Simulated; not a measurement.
The numbers below are computed, except where a source is named.
At III, 83 electrons, occupied as [Hg] 6p3.

Code: a radial shooting solver on a logarithmic mesh with Libxc functionals. Model: non-relativistic Kohn-Sham, PBE, spin-polarised, spherical densities, point nucleus; open shells are filled with parallel spins first (spin-orbit coupling, left out, can overturn this in heavy ions); relativity is left out, which matters for an element this heavy.

Energy parts (Ry):
| part | energy |
|---|---|
| total | -42539.3006 |
| kinetic | 42529.9478 |
| electron-nucleus | -101018.5056 |
| Hartree | 16716.3120 |
| exchange-correlation | -767.0549 |

Orbitals (lengths in bohr, moments of r in powers of bohr):
| orbital | occ. | eigenvalue (Ry) | <1/r> | <r> |
|---|---|---|---|---|
| 1s up | 1 | -6260.227 | 84.45 | 0.01780 |
| 1s down | 1 | -6260.223 | 84.45 | 0.01780 |
| 2s up | 1 | -1065.546 | 19.95 | 0.07474 |
| 2s down | 1 | -1065.544 | 19.95 | 0.07474 |
| 2p up | 3 | -1027.700 | 19.99 | 0.06309 |
| 2p down | 3 | -1027.697 | 19.99 | 0.06309 |
| 3s up | 1 | -259.5630 | 7.789 | 0.1874 |
| 3s down | 1 | -259.5605 | 7.789 | 0.1874 |
| 3p up | 3 | -241.4011 | 7.749 | 0.1781 |
| 3p down | 3 | -241.3979 | 7.749 | 0.1781 |
| 3d up | 5 | -207.4937 | 7.690 | 0.1549 |
| 3d down | 5 | -207.4907 | 7.690 | 0.1549 |
| 4s up | 1 | -61.08600 | 3.461 | 0.4065 |
| 4s down | 1 | -61.08107 | 3.462 | 0.4065 |
| 4p up | 3 | -52.98408 | 3.379 | 0.4080 |
| 4p down | 3 | -52.97873 | 3.379 | 0.4080 |
| 4d up | 5 | -37.97606 | 3.212 | 0.4093 |
| 4d down | 5 | -37.97039 | 3.212 | 0.4093 |
| 4f up | 7 | -17.47638 | 2.928 | 0.4095 |
| 4f down | 7 | -17.47030 | 2.928 | 0.4094 |
| 5s up | 1 | -12.28402 | 1.521 | 0.8804 |
| 5s down | 1 | -12.26955 | 1.521 | 0.8801 |
| 5p up | 3 | -9.42556 | 1.422 | 0.9339 |
| 5p down | 3 | -9.41002 | 1.423 | 0.9330 |
| 5d up | 5 | -4.65202 | 1.183 | 1.106 |
| 5d down | 5 | -4.62378 | 1.189 | 1.099 |
| 6s up | 1 | -2.41847 | 0.6020 | 2.107 |
| 6s down | 1 | -2.25516 | 0.6084 | 2.097 |
| 6p up | 3 | -1.74553 | 0.5229 | 2.406 |
| 6p down | 0 | -1.57554 | 0.5216 | 2.426 |

The highest occupied level is 6p up at -23.749 eV. Virial ratio -V/T = 2.00022. The electron density at the nucleus is 4.42e+05 e/bohr^3. Summed over all electrons, <r^2> = 57.61 bohr^2, which gives a Langevin (diamagnetic) susceptibility term of -45.6 x 10^-6 cm^3/mol. The density falls to 0.001 e/bohr^3 at r = 4.12 bohr. Spin moment in Bohr magnetons: 3.

Cost: the calculation behind this took 0.28 s of wall time on one thread (processor not recorded).
